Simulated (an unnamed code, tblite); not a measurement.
Forces on TaC8⁺ at its PBE-D4/def2-SVP geometry. Total charge 1; singlet.

In the def2 sets Ta takes a core potential; there is no spin–orbit coupling. The xTB rows come from tblite. The restricted singlet is unstable towards broken spin symmetry in Hartree–Fock (as tested in another run); at PBE-D4/def2-TZVP this wasn't settled. Another isomer (singlet) lies 0.96 eV lower at PBE0-D4/def2-TZVP; other spin states weren't run for this one.

GFN1-xTB (tblite), largest force 5.75 eV/Å:

```xyz
9
positions Å, forces eV/Å
Ta   -0.043    2.361   -0.775   -1.659    5.026   -2.253
C    -0.385   -1.042    1.496    0.036    0.089   -1.008
C    -0.136    0.276    1.279    0.463    1.009   -0.817
C     0.768    0.898    0.129    0.482   -3.388    2.003
C    -0.248   -1.776    0.432    0.224   -0.066    0.376
C    -0.386    1.606    1.043    0.246   -1.697    0.725
C     0.052   -2.016   -0.849   -0.290    0.861    0.416
C     0.244    0.517   -1.378    0.318   -2.526    0.439
C     0.134   -0.823   -1.378    0.181    0.691    0.120
```

GFN2-xTB (tblite), largest force 8.35 eV/Å:

```
Ta -2.042 7.227 -3.653
C 0.699 0.344 -2.007
C 0.516 0.435 -0.961
C -0.995 -3.181 2.911
C -0.303 -0.568 0.676
C 1.146 -2.007 1.380
C 0.034 0.719 1.025
C 1.395 -4.666 1.459
C -0.449 1.697 -0.831
```

PBE-D4/def2-TZVP (unnamed code), largest force 0.55 eV/Å:

```
Ta 0.030 -0.226 0.053
C 0.107 0.059 -0.526
C -0.172 -0.197 -0.088
C 0.210 -0.031 0.028
C 0.099 0.473 0.004
C -0.057 -0.207 0.124
C -0.038 0.509 0.194
C -0.132 -0.434 -0.160
C -0.047 0.054 0.372
```

Wall times with 9 atoms in the input: PBE-D4/def2-TZVP single point in the unnamed code, 5.5 s on 4 threads, on Arm Neoverse V1. Time covers all that its run computed. The hosts were shared, so the times are rough. The unnamed code was a development build.
